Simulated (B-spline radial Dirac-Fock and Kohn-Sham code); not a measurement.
Method: Dirac-Fock densities. Computed with a radial B-spline solver.

**Question.** This computed X-ray form factor belongs to an atom or ion in its tabulated ground configuration. Which?

```
sin θ/λ (Å⁻¹)      f₀
          0.3  17.705
          0.5  17.199
          0.6  16.864
          0.8  16.059
          0.9  15.600
          1.4  13.019
            3   6.919
            5   4.502
            6   3.575
```

**Answer.** Er⁵⁰⁺, with 18 electrons in [Ne] 3s2 3p6. f₀ tends to the number of electrons as s goes to zero, which the first rows give only roughly, and the rate of fall reflects the nuclear charge, 68.

**Question.** This computed X-ray form factor belongs to an atom or ion in its tabulated ground configuration. Which?

```
sin θ/λ (Å⁻¹)      f₀
         0.05  17.997
          0.1  17.989
          0.4  17.824
         0.45  17.778
          0.7  17.470
          1.1  16.736
          1.2  16.512
          1.8  14.925
          2.5  12.819
```

**Answer.** Rf⁸⁶⁺, with 18 electrons in [Ne] 3s2 3p6. f₀ tends to the number of electrons as s goes to zero, which the first rows give only roughly, and the rate of fall reflects the nuclear charge, 104.
